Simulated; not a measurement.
One change: `COC(C)C` becomes `BNC(C)C`.

PBE0-D4/def2-TZVP geometries, multiplicity 1. Each molecule was computed in one conformer, which needn't be the lowest.

| property | `COC(C)C` |
| --- | --- |
| size of the dipole moment (B3LYP/def2-TZVPP) / D | 1.18 |
| size of the dipole moment (PBE/def2-TZVPP) / D | 1.08 |
| zero-point energy (PBE0-D4/def2-TZVP) / kJ/mol | 357.5 |
| HOMO energy (B3LYP/def2-TZVPP) / eV | -7.08 |
| LUMO energy (ωB97M-V/def2-TZVPP) / eV | 2.74 |
| LUMO energy (B3LYP/def2-TZVPP) / eV | 0.94 |

Question: Give the same properties after the change, and the shifts. (An estimate is asked.)

Answer: Computed: 
```tsv
property	`BNC(C)C`	shift
size of the dipole moment (B3LYP/def2-TZVPP) / D	2.10	0.92
size of the dipole moment (PBE/def2-TZVPP) / D	2.24	1.16
zero-point energy (PBE0-D4/def2-TZVP) / kJ/mol	349.7	-7.8
HOMO energy (B3LYP/def2-TZVPP) / eV	-7.60	-0.52
LUMO energy (ωB97M-V/def2-TZVPP) / eV	2.04	-0.70
LUMO energy (B3LYP/def2-TZVPP) / eV	0.03	-0.91
```

With PBE0 the HOMO falls by 0.53 eV and the LUMO falls by 1.01 eV, so the gap narrows by about 0.48 eV. PBE moves the HOMO by -0.84 eV and ωB97M-V by -0.46 eV. Dipoles are sizes alone; their direction can turn.

B3LYP here is the variant with VWN-RPA as its local correlation; programs differ in this.

Positive LUMOs are unbound, so they and the gaps depend on the basis.

Wall-clock times of runs on species here (15 atoms): PBE0-D4/def2-TZVPP single point (2 runs), 2.7 to 3 s each; B97M-V/def2-TZVPP single point (2 runs), 8.5 to 10 s each; PBE0-D4/def2-TZVP relaxation (2 runs), 14 to 27 s each; PBE0-D4/def2-TZVP vibrational analysis (2 runs), 2.9 to 3.2 min each. They ran on 4 threads of Arm Neoverse V2. The hosts were shared, so the times are rough. The program was a development build.
